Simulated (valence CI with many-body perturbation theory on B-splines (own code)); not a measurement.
Results of a calculation; reference values are marked as such.
**Ds VII: what the settings do**

Method: valence CI with perturbative core correlation (CI+MBPT): four valence electrons over a frozen Dirac-Fock core [Rn] 5f14, a basis of 6 s, 6 p, 5 d, 5 f, 1 g functions for each j, with the one-electron correlation potential Σ1, the two-electron term Σ2, the three-electron term Σ3, Breit, model QED; selected CI, second order for the rest, scaled by the run's own slope (own B-spline code, finite nucleus).

No measured spectrum was set against this ion. As an estimate, terms of the open shell hold to 2 to 4 % of their energy, and close levels can change places; different configurations can be misplaced against each other by 1,000 to 8,000 cm⁻¹. Only levels of the ground parity were solved; by the run's estimate the other parity begins above the list, which can be wrong where configurations are misplaced. The start configuration was taken from a lighter ion of the sequence.

The reference run has the lowest level (6d3/2^4) J=0 and an ionisation energy of 83.6946 eV. Its largest variational space holds 10000 state functions.

Levels are named by their leading jj configuration (3d3/2^4 stands for four electrons in 3d with j = 3/2), which in mixed levels can hold well under half, so a name can repeat and another be missing. Letters in brackets count levels of one name in rising energy.

Changed runs:
A. natural orbitals for correlation on → off
B. correlating orbitals by l 3 3 3 3 1 → 3 3 2 2 2
C. cutoff of virtual states (hartree) 24200 → 6000
D. correlating orbitals by l 3 3 3 3 1 → 2 2 1 1 0; natural orbitals for correlation on → off (bad on purpose)

Excitation energies of the reference run in cm⁻¹, and shifts in cm⁻¹:

```tsv
Level	Reference	A	B	C	D
(6d3/2^3 6d5/2) J=1	19672	-432	+35	-1.3	-505
(6d3/2^3 6d5/2) J=2	29429	-148	+27	-1.5	-149
(6d3/2^3 6d5/2) J=4	31618	+419	+1.2	-1.3	+563
(6d3/2^3 6d5/2) J=3	33553	+169	+12	-1.5	+244
(6d3/2^2 6d5/2^2) J=0	47902	-294	+41	-2.5	-322
(6d3/2^2 6d5/2^2) J=2 [a]	49907	+308	+15	-2.2	+423
(6d3/2^2 6d5/2^2) J=4 [a]	50929	-5.2	+35	-2.5	+69
(6d3/2^2 6d5/2^2) J=3 [a]	52323	+209	+26	-2.4	+328
(6d3/2^2 6d5/2^2) J=1	55640	+90	+25	-2.4	+139
(6d3/2^2 6d5/2^2) J=5	56942	+559	+15	-2.5	+779
(6d3/2^2 6d5/2^2) J=6	60315	+818	+4.8	-2.5	+1114
(6d3/2^2 6d5/2^2) J=2 [b]	60856	+488	+10	-2.2	+637
Ionisation energy (eV)	83.6946	-0.1003	+0.0085	-0.00037	-0.1085
```

Run times: 5 timed runs behind this took 1.8 to 2.3 min of wall time each (median 2.2 min), on one thread of Arm Neoverse N1. The hosts were shared with other jobs.
